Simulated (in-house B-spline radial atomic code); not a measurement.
BSE on G0W0@HF excitations of Rf III (Rf2+)

Method: BSE on G0W0@HF. Computed with an all-electron radial atomic-structure program (B-spline basis): linear response of the closed shell [Rn] 5f14 7s2 with a statically screened interaction on G0W0 levels; scalar-relativistic (spin-free one-electron X2C), finite nucleus, no spin-orbit coupling, no double excitations, S, P, D and F terms only; shells from n = 5 respond. Only terms of natural parity with L up to 3 were computed.

Spin-orbit coupling is strong here, so these LS terms don't match observed levels.

Command:
```bash
python run_td.py task.json out
```
Settings (radii: box in bohr, nucleus in fm):
```
Z                        104
electrons                102
configuration            [Rn] 5f14 7s2
hamiltonian              x2c
method                   bse
box_radius               29.48
rms_radius               5.95324
intervals                72
```

Run time, properties included: 3.8 s on 1 thread of Intel(R) Xeon(R) Platinum 8559C (Emerald Rapids), with other jobs on the host.

The lowest states, in the order of their Tamm-Dancoff energies; the method's threshold (minus the highest G0W0 level) is 23.761 eV. Labels give the largest channel, * marks a mixed state, and oscillator strengths are full-response dipole values. Energies in eV:

```csv
state,full response,Tamm-Dancoff,oscillator strength
7s → 6d 3D,1.070,1.225,-
7s → 6d 1D,2.464,2.644,-
7s → 7p 3P,6.328,6.389,-
7s → 7p 1P,8.384,8.611,2.41
7s → 8s 3S,12.983,12.991,-
7s → 8s 1S,13.580,13.597,-
7s → 7d 3D,14.449,14.451,-
7s → 7d 1D,14.623,14.625,-
7s → 8p 3P,15.441,15.446,-
7s → 8p 1P,15.737,15.769,0.0435
7s → 6f 3F,15.880,15.883,-
7s → 6f 1F,?,?,-
7s → 9s 3S,17.453,17.456,-
7s → 9s 1S,17.646,17.652,-
7s → 8d 3D,?,?,-
7s → 8d 1D,18.204,18.206,-
```

(1) Where does 7s → 8d 3D lie?

(2) Where does 7s → 6f 1F lie?

(3) How large is the singlet-triplet splitting of 7s → 6d (D terms) in Tamm-Dancoff?

(4) What polarisabilities and dispersion coefficient does the method give?

Results:

(1) At 18.132 eV in full response, 18.133 eV in Tamm-Dancoff.

(2) At 16.163 eV in full response, 16.166 eV in Tamm-Dancoff.

(3) 1.42 eV, from the unrounded values.

(4) Dipole 29.77 bohr³, quadrupole 424 bohr⁵, C6 262.8 hartree·bohr⁶ for two such species.
